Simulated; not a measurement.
The gradient vanishes at this geometry of [C3H11OSi]+.

```xyz
16

C      0.0326     1.5355    -1.0512
Si     0.0767    -0.0261    -0.0642
C     -0.5708    -1.5381    -0.9048
C      1.5296    -0.2389     1.0562
O     -1.2899     0.2224     1.2334
H      0.7964     1.4799    -1.8337
H      0.2563     2.4166    -0.4461
H     -0.9274     1.6858    -1.5496
H     -1.5344    -1.3685    -1.3915
H     -0.6610    -2.3847    -0.2216
H      0.1315    -1.8276    -1.6931
H      1.4192    -1.1002     1.7176
H      2.4212    -0.4083     0.4442
H      1.7288     0.6502     1.6595
H     -1.1759     0.7846     2.0159
H     -2.2327     0.1175     1.0293
```
Charge +1, spin multiplicity 1.

Q: Is this stationary point a minimum or a saddle point for B3LYP (VWN5)/def2-TZVP, restricted? Give the evidence from the Hessian.

A: Minimum. Modes (cm⁻¹): 65, 137, 153, 157, 184, 199, 231, 240, 243, 278, 443, 619 (the lowest ones).
